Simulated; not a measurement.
Species: Zr II. Configuration: [Ar] 3d10 4s2 4p5.5 4d2 5s1 5p0.5 (fractional occupations, a model configuration).

All-electron calculation, Dirac Kohn-Sham, PBE, spin-unpolarised, spherical densities, point nucleus; open shells fill j = l - 1/2 first. Program: a radial shooting solver on a logarithmic mesh with Libxc functionals.

Energy parts (hartree):
part                       energy
total                 -3598.08953
kinetic                3718.45094
electron-nucleus      -8669.31525
Hartree                1466.52725
exchange-correlation   -113.75247

Orbitals (lengths in bohr, moments of r in powers of bohr; r(90%) holds 90 % of the orbital's charge):
[
 {"orbital": "1s1/2", "occ.": "2", "eigenvalue (hartree)": "-655.1724", "<r^2>": "0.001853", "r(90%)": "0.0664"},
 {"orbital": "2s1/2", "occ.": "2", "eigenvalue (hartree)": "-91.09872", "<r^2>": "0.03111", "r(90%)": "0.251"},
 {"orbital": "2p1/2", "occ.": "2", "eigenvalue (hartree)": "-83.42362", "<r^2>": "0.02360", "r(90%)": "0.227"},
 {"orbital": "2p3/2", "occ.": "4", "eigenvalue (hartree)": "-80.26817", "<r^2>": "0.02498", "r(90%)": "0.233"},
 {"orbital": "3s1/2", "occ.": "2", "eigenvalue (hartree)": "-15.25342", "<r^2>": "0.2409", "r(90%)": "0.678"},
 {"orbital": "3p1/2", "occ.": "2", "eigenvalue (hartree)": "-12.39614", "<r^2>": "0.2414", "r(90%)": "0.690"},
 {"orbital": "3p3/2", "occ.": "4", "eigenvalue (hartree)": "-11.89368", "<r^2>": "0.2524", "r(90%)": "0.705"},
 {"orbital": "3d3/2", "occ.": "4", "eigenvalue (hartree)": "-6.85733", "<r^2>": "0.2453", "r(90%)": "0.724"},
 {"orbital": "3d5/2", "occ.": "6", "eigenvalue (hartree)": "-6.76552", "<r^2>": "0.2491", "r(90%)": "0.730"},
 {"orbital": "4s1/2", "occ.": "2", "eigenvalue (hartree)": "-2.36091", "<r^2>": "1.648", "r(90%)": "1.76"},
 {"orbital": "4p1/2", "occ.": "2", "eigenvalue (hartree)": "-1.58875", "<r^2>": "2.035", "r(90%)": "1.98"},
 {"orbital": "4p3/2", "occ.": "3.5", "eigenvalue (hartree)": "-1.52194", "<r^2>": "2.127", "r(90%)": "2.02"},
 {"orbital": "4d3/2", "occ.": "2", "eigenvalue (hartree)": "-0.44463", "<r^2>": "4.836", "r(90%)": "3.20"},
 {"orbital": "4d5/2", "occ.": "0", "eigenvalue (hartree)": "-0.43876", "<r^2>": "4.919", "r(90%)": "3.22"},
 {"orbital": "5s1/2", "occ.": "1", "eigenvalue (hartree)": "-0.40270", "<r^2>": "12.38", "r(90%)": "4.82"},
 {"orbital": "5p1/2", "occ.": "0.5", "eigenvalue (hartree)": "-0.26172", "<r^2>": "18.54", "r(90%)": "5.94"},
 {"orbital": "5p3/2", "occ.": "0", "eigenvalue (hartree)": "-0.25511", "<r^2>": "19.24", "r(90%)": "6.05"}
]

The highest occupied level is 5p1/2 at -7.122 eV. The configuration is held as typed, so some empty levels lie below it. The density falls to 0.001 e/bohr^3 at r = 4.70 bohr. Summed over all electrons, <r^2> = 50.79 bohr^2, which gives a Langevin (diamagnetic) susceptibility term of -40.2 x 10^-6 cm^3/mol.

Timing: the run behind this needed 0.14 s (wall time) on one thread (processor not recorded).
